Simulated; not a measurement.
Consider the formal exchange of groups at the Sb–C bond: `C[C@H]1O[C@@H]1[SbH2]` + `NC[SiH3]` → `N[CH]([SiH3])[SbH2]` + `CC1CO1`.

Isolated molecules relaxed with PBE0-D4/def2-TZVP; ΔE leaves out vibrations. CCSD(T)/CBS adds triple-zeta CCSD(T) − MP2 to the extrapolated MP2 energy (def2 sets, frozen cores). DFT in def2-TZVPP. def2 core potentials past Kr. For Sb outer-core shells are correlated without core-valence functions, which leaves a few kJ/mol of doubt a bond. Each species was taken in one conformer, which may not be the lowest.

`C[C@H]1O[C@@H]1[SbH2]`:

```xyz
12

C    -1.492    1.040    0.190
C    -0.587   -0.097   -0.158
O    -0.145   -0.163   -1.509
C     0.820    0.102   -0.496
Sb    2.347   -1.410   -0.258
H    -2.508    0.847   -0.165
H    -1.138    1.966   -0.267
H    -1.533    1.176    1.274
H    -0.864   -1.066    0.257
H     1.192    1.128   -0.497
H     2.689   -0.942    1.354
H     1.219   -2.580    0.274
```

`NC[SiH3]`:

Z-matrix (Å, degrees):
```
C
Si 1 1.883
N 1 1.458 2 110.1
H 1 1.102 2 109.4 3 -127.3
H 1 1.095 2 107.0 3 118.1
H 2 1.489 1 110.0 3 174.3
H 2 1.490 1 109.4 3 55.2
H 2 1.485 1 111.0 3 -64.6
H 3 1.012 1 111.3 2 178.1
H 3 1.012 1 110.9 2 -62.8
```

`N[CH]([SiH3])[SbH2]`:

Cartesian coordinates in Å:
```
N -1.491 0.023 -0.215
C -0.147 -0.549 -0.187
Si 0.811 -0.186 1.395
Sb 1.005 0.065 -1.934
H -1.454 1.034 -0.269
H -2.008 -0.216 0.625
H -0.221 -1.636 -0.318
H 1.051 1.281 1.496
H 2.121 -0.895 1.447
H -0.010 -0.601 2.568
H -0.349 -0.044 -2.971
H 0.691 1.723 -1.637
```

`CC1CO1`:

Z-matrix (Å, degrees):
```
C
C 1 1.495
H 1 1.091 2 110.5
H 1 1.093 2 110.6 3 120.4
H 1 1.093 2 110.7 3 -120.0
C 2 1.459 1 122.2 3 -25.4
O 2 1.420 1 116.7 3 43.2
H 2 1.090 1 115.7 3 -179.5
H 6 1.087 2 120.1 1 -152.8
H 6 1.088 2 119.0 1 0.2
```

Task: Is it downhill or uphill in electronic energy at CCSD(T)/CBS, and by how much? (Best estimate.)

Result: the program gave: Downhill: ΔE = -0.06 eV.

Task: What do these levels give: PBE-D4, PBE, r2SCAN, CCSD/def2-TZVPP, HF/def2-QZVPP, MP2/def2-QZVPP? (Best estimate.)

Result: the program gave: PBE-D4 -0.06, PBE -0.03, r2SCAN -0.04, CCSD/def2-TZVPP -0.03, HF/def2-QZVPP 0.04, MP2/def2-QZVPP -0.08 eV.

Largest T1 diagnostic among the species: 0.013.

The D4 term adds −0.05 eV with B3LYP and −0.03 eV with PBE0; it sums over pairs of atoms, weighted by their polarisabilities, and B3LYP, whose exchange is more repulsive, gets the larger term. In def2-TZVPP, CCSD(T) changes the Hartree–Fock value by −0.08 eV (the triples alone add −0.02 eV) and MP2 changes it by −0.11 eV.

B3LYP here is the variant with VWN-RPA as its local correlation; programs differ in this.

Wall-clock times of runs on species here (10 to 12 atoms): PBE-D4/def2-TZVPP single point (4 runs), 2 to 4.4 s each on 2 to 4 threads; PBE0-D4/def2-TZVPP single point (4 runs), 1.9 to 4.4 s each on 2 to 4 threads; MP2/def2-QZVPP single point (4 runs), 14 to 37 s each on 2 to 4 threads; PBE0-D4/def2-TZVP relaxation (4 runs), 18 to 35 s each on 2 to 4 threads; PBE0-D4/def2-TZVP vibrational analysis (2 runs), 81 s to 3.2 min each on 2 threads; CCSD(T)/def2-TZVPP single point (4 runs), 38 s to 6.9 min each on 2 to 4 threads. The processor was Arm Neoverse V2 (where recorded). Some hosts were shared, so the times are rough. The program was a development build.
